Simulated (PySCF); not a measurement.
PySCF input (M06-L/def2-TZVPD):

```python
from pyscf import gto, scf, dft

mol = gto.M(
    atom='''
    Ga   -0.00000000   -0.00000000   -0.35303556
    O     0.00000000    0.00000000    1.36801278
    ''',
    basis='def2-tzvpd',
    charge=0,
    spin=1,
    symmetry='C2v',
    verbose=4,
)

mf = dft.UKS(mol, xc='m06l').density_fit(auxbasis='def2-universal-jkfit')
mf.grids.level = 4
mf.conv_tol = 1e-9
mf.max_cycle = 100
mf.max_memory = 1500
mf.kernel()
if not mf.converged:
    mf = mf.newton()
    mf.kernel(mf.make_rdm1())
mf.analyze()
```

Output:

```
PySCF version 2.14.0

[INPUT] verbose = 4
[INPUT] num. atoms = 2
[INPUT] num. electrons = 39
[INPUT] charge = 0
[INPUT] spin (= nelec alpha-beta = 2S) = 1
[INPUT] symmetry C2v subgroup None
[INPUT] Mole.unit = angstrom
[INPUT] Symbol           X                Y                Z      unit          X                Y                Z       unit  Magmom
[INPUT]  1 Ga     0.000000000000   0.000000000000  -0.353035560000 AA    0.000000000000   0.000000000000  -0.667140520632 Bohr   0.0
[INPUT]  2 O      0.000000000000   0.000000000000   1.368012780000 AA    0.000000000000   0.000000000000   2.585169489105 Bohr   0.0

nuclear repulsion = 76.2534934423515
point group symmetry = Coov, use subgroup C2v
symmetry origin: [ 0.00000000e+00  0.00000000e+00 -5.81454201e-09]
symmetry axis x: [1. 0. 0.]
symmetry axis y: [0. 1. 0.]
symmetry axis z: [0. 0. 1.]
num. orbitals of irrep A1 = 42
num. orbitals of irrep A2 = 10
num. orbitals of irrep B1 = 21
num. orbitals of irrep B2 = 21
number of shells = 32
number of NR pGTOs = 161
number of NR cGTOs = 94
basis = def2-tzvpd
ecp = {}

******** <class 'pyscf.df.df_jk.DFSymAdaptedUKS'> ********
method = DFSymAdaptedUKS
initial guess = minao
damping factor = 0
level_shift factor = 0
DIIS = <class 'pyscf.scf.diis.CDIIS'>
diis_start_cycle = 1
diis_space = 8
diis_damp = 0
SCF conv_tol = 1e-09
SCF conv_tol_grad = None
SCF max_cycles = 100
direct_scf = False
number electrons alpha = 20  beta = 19
XC library pyscf.dft.libxc version 7.1.2
    S. Lehtola, C. Steigemann, M. J. T. Oliveira, and M. A. L. Marques,  SoftwareX 7, 1–5 (2018)
XC functionals = m06l
    Y. Zhao and D. G. Truhlar,  J. Chem. Phys. 125, 194101 (2006)
    Y. Zhao and D. G. Truhlar,  J. Chem. Phys. 125, 194101 (2006)
    Y. Zhao and D. G. Truhlar,  Theor. Chem. Acc. 120, 215 (2008)
radial grids:
    Treutler-Ahlrichs [JCP 102, 346 (1995); DOI:10.1063/1.469408] (M4) radial grids

becke partition: Becke, JCP 88, 2547 (1988); DOI:10.1063/1.454033
pruning grids: <function nwchem_prune>
grids dens level: 4
symmetrized grids: C2v
atomic radii adjust function: <function treutler_atomic_radii_adjust>
small_rho_cutoff = 0
Freeze 0 electrons in irreps []
    39 free electrons in irreps A1 A2 B1 B2
[...]
beta  HOMO (B1) = -0.241974269008948  LUMO (A1) = -0.191384174478678
  HOMO = -0.241974269009  LUMO = -0.191384174479  gap/eV = 1.37663
Extra cycle  E= -1999.99670273079  delta_E= -1.64e-11  |g|= 7.44e-06  |ddm|= 1.89e-05
converged SCF energy = -1999.99670273079  <S^2> = 0.75892795  2S+1 = 2.0089081
**** SCF Summaries ****
Total Energy =                       -1999.996702730788456
Nuclear Repulsion Energy =              76.253493442351541
One-electron Energy =                -2940.242738228478174
Two-electron Energy =                  863.992542055338163
Two-electron Coulomb Energy =          947.573770178232394
DFT Exchange-Correlation Energy =      -83.581228122894217
HOMO-LUMO gap [eV] =                     1.376626591051479
Wave-function symmetry = A1
alpha occupancy for each irrep:     A1   A2   B1   B2
                                    11    1    4    4
beta  occupancy for each irrep:     A1   A2   B1   B2
                                    10    1    4    4
**** MO energy ****
alpha MO #1 (A1 #1), energy= -371.911553529541 occ= 1
alpha MO #2 (A1 #2), energy= -45.8140551786762 occ= 1
alpha MO #3 (B1 #1), energy= -40.4691659660598 occ= 1
alpha MO #4 (B2 #1), energy= -40.4691659660598 occ= 1
alpha MO #5 (A1 #3), energy= -40.4674175349183 occ= 1
alpha MO #6 (A1 #4), energy= -18.958596500375 occ= 1
alpha MO #7 (A1 #5), energy= -5.50484454267253 occ= 1
alpha MO #8 (B1 #2), energy= -3.74225150197618 occ= 1
alpha MO #9 (B2 #2), energy= -3.74225150197616 occ= 1
alpha MO #10 (A1 #6), energy= -3.73732937199338 occ= 1
alpha MO #11 (A1 #7), energy= -0.908443354936054 occ= 1
alpha MO #12 (A1 #8), energy= -0.764520984272618 occ= 1
alpha MO #13 (A2 #1), energy= -0.764520976739258 occ= 1
alpha MO #14 (B1 #3), energy= -0.762257575874504 occ= 1
alpha MO #15 (B2 #3), energy= -0.762257575874501 occ= 1
alpha MO #16 (A1 #9), energy= -0.74660957267541 occ= 1
alpha MO #17 (A1 #10), energy= -0.378962796869274 occ= 1
alpha MO #18 (B1 #4), energy= -0.261280881815914 occ= 1
alpha MO #19 (B2 #4), energy= -0.261280881815912 occ= 1
alpha MO #20 (A1 #11), energy= -0.2543121884109 occ= 1
alpha MO #21 (B1 #5), energy= -0.0620734152914766 occ= 0
alpha MO #22 (B2 #5), energy= -0.0620734152914775 occ= 0
alpha MO #23 (A1 #12), energy= 0.0177070718112541 occ= 0
alpha MO #24 (A1 #13), energy= 0.0210691409595325 occ= 0
alpha MO #25 (A1 #14), energy= 0.0734459277880128 occ= 0
alpha MO #26 (B1 #6), energy= 0.0807697759469788 occ= 0
alpha MO #27 (B2 #6), energy= 0.0807697759469894 occ= 0
alpha MO #28 (A1 #15), energy= 0.0816410999383183 occ= 0
alpha MO #29 (A2 #2), energy= 0.081641102044733 occ= 0
alpha MO #30 (B1 #7), energy= 0.112025451061405 occ= 0
alpha MO #31 (B2 #7), energy= 0.112025451061418 occ= 0
alpha MO #32 (A1 #16), energy= 0.115538296368191 occ= 0
alpha MO #33 (A1 #17), energy= 0.249662004752508 occ= 0
alpha MO #34 (A1 #18), energy= 0.259307136126743 occ= 0
alpha MO #35 (A2 #3), energy= 0.259307172934037 occ= 0
alpha MO #36 (A1 #19), energy= 0.264145091124267 occ= 0
alpha MO #37 (B1 #8), energy= 0.272581545264464 occ= 0
alpha MO #38 (B2 #8), energy= 0.272581545264488 occ= 0
alpha MO #39 (B1 #9), energy= 0.328503234914952 occ= 0
alpha MO #40 (B2 #9), energy= 0.328503234915009 occ= 0
alpha MO #41 (A1 #20), energy= 0.365161354722638 occ= 0
alpha MO #42 (A2 #4), energy= 0.43533445722598 occ= 0
alpha MO #43 (A1 #21), energy= 0.435334723927135 occ= 0
alpha MO #44 (A1 #22), energy= 0.472828461784126 occ= 0
alpha MO #45 (B1 #10), energy= 0.549142370783877 occ= 0
alpha MO #46 (B2 #10), energy= 0.549142370783898 occ= 0
alpha MO #47 (A1 #23), energy= 0.587532745974023 occ= 0
alpha MO #48 (B1 #11), energy= 0.695233036822961 occ= 0
alpha MO #49 (B2 #11), energy= 0.695233036822967 occ= 0
alpha MO #50 (A1 #24), energy= 0.789641336146111 occ= 0
alpha MO #51 (A1 #25), energy= 0.882954695252285 occ= 0
alpha MO #52 (A1 #26), energy= 0.917901509008476 occ= 0
alpha MO #53 (A2 #5), energy= 0.91790184003288 occ= 0
alpha MO #54 (B1 #12), energy= 0.91911768165887 occ= 0
alpha MO #55 (B2 #12), energy= 0.919117681658866 occ= 0
alpha MO #56 (B1 #13), energy= 0.927723284022488 occ= 0
alpha MO #57 (B2 #13), energy= 0.92772328402249 occ= 0
alpha MO #58 (A2 #6), energy= 1.02327054206601 occ= 0
alpha MO #59 (A1 #27), energy= 1.02327089498526 occ= 0
alpha MO #60 (A1 #28), energy= 1.04356316881747 occ= 0
alpha MO #61 (B1 #14), energy= 1.14925026324309 occ= 0
alpha MO #62 (B2 #14), energy= 1.1492502632431 occ= 0
alpha MO #63 (A1 #29), energy= 1.36884595077924 occ= 0
alpha MO #64 (A2 #7), energy= 1.78049703168267 occ= 0
alpha MO #65 (A1 #30), energy= 1.78052485058981 occ= 0
alpha MO #66 (B1 #15), energy= 2.00442287766412 occ= 0
alpha MO #67 (B2 #15), energy= 2.00442287766412 occ= 0
alpha MO #68 (A1 #31), energy= 2.02848089177372 occ= 0
alpha MO #69 (A1 #32), energy= 2.35877105563777 occ= 0
alpha MO #70 (A2 #8), energy= 2.35877133089836 occ= 0
alpha MO #71 (B1 #16), energy= 2.37370819586059 occ= 0
alpha MO #72 (B2 #16), energy= 2.37370819586053 occ= 0
alpha MO #73 (A1 #33), energy= 2.46423657231234 occ= 0
alpha MO #74 (B1 #17), energy= 2.83724389825254 occ= 0
alpha MO #75 (B2 #17), energy= 2.83724389825256 occ= 0
alpha MO #76 (A1 #34), energy= 3.09701817357275 occ= 0
alpha MO #77 (B1 #18), energy= 3.31400149486064 occ= 0
alpha MO #78 (B2 #18), energy= 3.31400149486063 occ= 0
alpha MO #79 (A1 #35), energy= 3.51804109134292 occ= 0
alpha MO #80 (A1 #36), energy= 3.58917624515402 occ= 0
alpha MO #81 (A1 #37), energy= 5.12024348635207 occ= 0
alpha MO #82 (B1 #19), energy= 5.30937012077029 occ= 0
alpha MO #83 (B2 #19), energy= 5.30937012077029 occ= 0
alpha MO #84 (A2 #9), energy= 5.31029866298523 occ= 0
alpha MO #85 (A1 #38), energy= 5.31039207701415 occ= 0
alpha MO #86 (B1 #20), energy= 5.41425909107182 occ= 0
alpha MO #87 (B2 #20), energy= 5.41425909107183 occ= 0
alpha MO #88 (A1 #39), energy= 5.49071552939552 occ= 0
alpha MO #89 (A1 #40), energy= 6.52217835976273 occ= 0
alpha MO #90 (A2 #10), energy= 6.52235244193283 occ= 0
alpha MO #91 (B1 #21), energy= 6.66509237762922 occ= 0
alpha MO #92 (B2 #21), energy= 6.6650923776292 occ= 0
alpha MO #93 (A1 #41), energy= 6.96983092543605 occ= 0
alpha MO #94 (A1 #42), energy= 43.6623396020632 occ= 0
beta  MO #1 (A1 #1), energy= -371.910916543401 occ= 1
beta  MO #2 (A1 #2), energy= -45.8136777461124 occ= 1
beta  MO #3 (B1 #1), energy= -40.4689025448176 occ= 1
beta  MO #4 (B2 #1), energy= -40.4689025448176 occ= 1
beta  MO #5 (A1 #3), energy= -40.4658242176319 occ= 1
beta  MO #6 (A1 #4), energy= -18.9440863071801 occ= 1
beta  MO #7 (A1 #5), energy= -5.50378415535688 occ= 1
beta  MO #8 (B1 #2), energy= -3.74135056185884 occ= 1
[...]
```
